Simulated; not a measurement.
Values are calculated unless marked as measured or tabulated.
Species: Pr+. Configuration: [Xe] 4f3 5d1 (not the ground configuration). Code: a radial shooting solver on a logarithmic mesh with Libxc functionals. Model: scalar-relativistic Kohn-Sham, exchange-only B88, spin-polarised, spherical densities, point nucleus; open shells are filled with parallel spins first (spin-orbit coupling, left out, can overturn this in heavy ions).

Normalised radial functions P(r) = r R(r), r in bohr:

| r | 4d down | 5p down |
|---|---|---|
| 0.0009992 | 0.0000 | 0.0007 |
| 0.001365 | 0.0000 | 0.0012 |
| 0.001865 | 0.0000 | 0.0020 |
| 0.002568 | 0.0001 | 0.0036 |
| 0.003508 | 0.0002 | 0.0061 |
| 0.004832 | 0.0004 | 0.0105 |
| 0.006601 | 0.0011 | 0.0178 |
| 0.009018 | 0.0025 | 0.0296 |
| 0.01242 | 0.0059 | 0.0488 |
| 0.01697 | 0.0134 | 0.0766 |
| 0.02336 | 0.0304 | 0.1152 |
| 0.03192 | 0.0647 | 0.1587 |
| 0.04361 | 0.1307 | 0.1938 |
| 0.06005 | 0.2490 | 0.1921 |
| 0.08204 | 0.4211 | 0.1177 |
| 0.113 | 0.6227 | -0.0460 |
| 0.1543 | 0.7363 | -0.2284 |
| 0.2109 | 0.5966 | -0.2831 |
| 0.2904 | 0.0708 | -0.0733 |
| 0.3967 | -0.6728 | 0.2857 |
| 0.5463 | -1.2330 | 0.4318 |
| 0.7463 | -1.2291 | 0.1006 |
| 1.02 | -0.7991 | -0.4771 |
| 1.404 | -0.3332 | -0.8439 |
| 1.918 | -0.0879 | -0.7695 |
| 2.642 | -0.0121 | -0.4419 |
| 3.609 | -0.0008 | -0.1659 |
| 4.93 | 0.0000 | -0.0375 |
| 6.79 | 0.0000 | -0.0041 |
| 9.276 | 0.0000 | -0.0002 |
| 12.77 | 0.0000 | 0.0000 |
| 17.45 | 0.0000 | 0.0000 |

4d down: eigenvalue -112.03 eV, 1 radial node at r = 0.300 bohr, <r> = 0.727 bohr, 90 % of the charge inside 1.09 bohr. 5p down: eigenvalue -23.608 eV, 3 radial nodes at r = 0.105, 0.310, 0.790 bohr, <r> = 1.79 bohr, 90 % of the charge inside 2.63 bohr.

Cost: the calculation behind this took 0.37 s on one thread (processor not recorded).
